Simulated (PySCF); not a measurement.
Unrelated species, one level of theory. Theory: TDDFT CAM-B3LYP/def2-SVPD, vertical, gas phase, core orbitals frozen in the response in PySCF 2.14.0, density-fitted response routines. Geometries: PBE0-D3(BJ)/def2-SVP; one conformer of each isolated species. Triplets are in the Tamm–Dancoff approximation.

**Question.** Rank by computed S1–T1 gap, highest first.
A. `C=CCO[SiH2]OC(C)=O`
B. `[SiH3][N]([SiH3])[Al]1[CH2]CC[CH2]1`
C. `C[C@@H]1C[Si@H]1C(F)(F)F`
D. `C=CC[Si]1(O)OCCO1`
E. `C[Si@@H]1C[C@H]1C(F)(F)F`
F. `O([Si]1(OCCO1)C=C)C`
G. `FC(F)(F)[C@@H]1CC[SiH2]1`

**Answer.** D (2.65 eV), F (2.37 eV), A (1.51 eV), C (1.37 eV), E (1.21 eV), G (0.44 eV), B (0.30 eV).

```json
{"SMILES": "C=CC[Si]1(O)OCCO1", "S1−T1 (eV)": "2.65", "S1 (eV)": "6.88", "T1 (eV)": "4.23", "S1 mainly": "H→L+1 (56%)", "T1 mainly": "H→L+1 (82%)", "f(S1)": "0.248"}
{"SMILES": "C=C[Si]1(OC)OCCO1", "S1−T1 (eV)": "2.37", "S1 (eV)": "6.60", "T1 (eV)": "4.23", "S1 mainly": "H-2→L (65%)", "T1 mainly": "H-1→L (68%)", "f(S1)": "0.008"}
{"SMILES": "C=CCO[SiH2]OC(C)=O", "S1−T1 (eV)": "1.51", "S1 (eV)": "5.88", "T1 (eV)": "4.37", "S1 mainly": "H-1→L+2 (68%)", "T1 mainly": "H→L (63%)", "f(S1)": "0.001"}
{"SMILES": "C[C@@H]1C[Si@H]1C(F)(F)F", "S1−T1 (eV)": "1.37", "S1 (eV)": "6.45", "T1 (eV)": "5.08", "S1 mainly": "H→L+1 (73%)", "T1 mainly": "H→L (88%)", "f(S1)": "0.003"}
{"SMILES": "C[Si@@H]1C[C@H]1C(F)(F)F", "S1−T1 (eV)": "1.21", "S1 (eV)": "6.89", "T1 (eV)": "5.68", "S1 mainly": "H→L (87%)", "T1 mainly": "H→L+1 (73%)", "f(S1)": "0.070"}
{"SMILES": "FC(F)(F)[C@@H]1CC[SiH2]1", "S1−T1 (eV)": "0.44", "S1 (eV)": "7.26", "T1 (eV)": "6.82", "S1 mainly": "H→L (93%)", "T1 mainly": "H→L (84%)", "f(S1)": "0.022"}
{"SMILES": "[SiH3][N]([SiH3])[Al]1[CH2]CC[CH2]1", "S1−T1 (eV)": "0.30", "S1 (eV)": "5.45", "T1 (eV)": "5.15", "S1 mainly": "H→L+1 (97%)", "T1 mainly": "H→L+1 (94%)", "f(S1)": "0.000"}
```

H and L stand for HOMO and LUMO. For `C=C[Si]1(OC)OCCO1`, `C=CCO[SiH2]OC(C)=O`, `C[C@@H]1C[Si@H]1C(F)(F)F` and `C[Si@@H]1C[C@H]1C(F)(F)F` the leading configurations of S1 and T1 differ. Singlets come from full response and triplets from the Tamm–Dancoff approximation.


Timing: 7 timed runs behind this (TDDFT CAM-B3LYP/def2-SVPD; inputs of 15 to 22 atoms) took 3.9 to 10 min of wall time each (median 6.7 min), on one thread of various Arm Neoverse and Intel Xeon processors. The hosts were shared with other jobs.
